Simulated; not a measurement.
Results of a calculation; reference values are marked as such.
All-electron atom: Po I in [Hg] 6p4.

Level of theory: scalar-relativistic Kohn-Sham, PBE, spin-unpolarised, spherical densities, point nucleus (a radial shooting solver on a logarithmic mesh with Libxc functionals).

Energy parts (hartree):
total: -22192.7153
kinetic: 25276.4333
electron-nucleus: -55554.9717
Hartree: 8488.6145
exchange-correlation: -402.7915

Orbitals (lengths in bohr, moments of r in powers of bohr; r(90%) holds 90 % of the orbital's charge):
\begin{tabular}{lrrrr}
orbital & occ. & eigenvalue (hartree) & r(90%) & <r> \\ \hline
1s & 2 & -3428.365 & 0.0285 & 0.01553 \\
2s & 2 & -618.7473 & 0.102 & 0.06536 \\
2p & 6 & -527.6165 & 0.0974 & 0.05968 \\
3s & 2 & -150.1704 & 0.247 & 0.1687 \\
3p & 6 & -124.2357 & 0.256 & 0.1711 \\
3d & 10 & -98.64012 & 0.240 & 0.1551 \\
4s & 2 & -34.92609 & 0.530 & 0.3700 \\
4p & 6 & -26.43352 & 0.572 & 0.3954 \\
4d & 10 & -16.86532 & 0.616 & 0.4143 \\
4f & 14 & -6.36240 & 0.677 & 0.4290 \\
5s & 2 & -6.31753 & 1.15 & 0.8092 \\
5p & 6 & -3.90234 & 1.32 & 0.9208 \\
5d & 10 & -1.22115 & 1.76 & 1.175 \\
6s & 2 & -0.62152 & 2.99 & 2.055 \\
6p & 4 & -0.20661 & 4.26 & 2.823 \\
\end{tabular}

The highest occupied level is 6p at -5.622 eV. For comparison, the ionisation energy in NIST's Atomic Spectra Database is 8.418 eV (measured). In exact Kohn-Sham theory the highest level is minus the ionisation energy, but local and semilocal functionals leave it too shallow, through self-interaction and a potential that decays too fast; potentials with the right tail come closer.

Beside tabulated values, note that spin-unpolarised runs miss the spin-polarisation part of the exchange energy of open shells, and scalar-relativistic runs lack spin-orbit coupling.

Cost: the calculation behind this took 0.17 s on one thread (processor not recorded).
